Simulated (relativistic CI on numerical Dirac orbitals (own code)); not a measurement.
Computed by Dirac-Coulomb-Breit CI, orbitals from a KLI potential per configuration, QED by a radiative potential, unscaled Slater integrals (own radial code, finite nucleus).

The strongest absorption lines from the ground level of an ion, among the configurations computed and to levels below about 97.7 eV (vacuum wavelength in Å, gf): 128.32 (0.78), 129.47 (0.48), 130.61 (1.4), 131.57 (0.58), 132.24 (0.43), 136.86 (0.96), 137.49 (0.8), 138.07 (0.44).

Q: Which ion is it?
A. Ra15+
B. Th15+
C. Rn11+
D. Ra13+

A: D. Ra13+ has 75 electrons and the ground level 5s²5p⁶5d⁷ ⁴F9/2; the strongest line goes to 5s²5p⁶5d⁶6p ⁴F°9/2. The pattern of lines fixes the number of electrons, and along that sequence the line energies rise steadily with the charge (about as its square where n changes within one kind of shell, about linearly where n is kept but much faster in heavy ions where fine structure, which grows about as Z⁴, sets the gap, and irregularly where shells cross), which fixes Z. Configurations outside the model, such as inner-shell arrays, can give stronger lines. At this charge energies of transitions that change n are usually good to better than 1 %, and those within a shell (Δn = 0) to a few per cent. Terms inside the open d or f shell come out 10 to 20 % too wide with unscaled integrals. Levels and lines within the n = 5 or 6 shells can be off by up to 10 % or somewhat more, and those that change n by about 2 %, since core polarisation is missing.

LS names give the leading component of a level, which can be under half, so a name can repeat, a term be missing and a line seem to break the LS rules.

Timing: the calculation behind this took 2.7 s of wall time on one thread (processor not recorded).
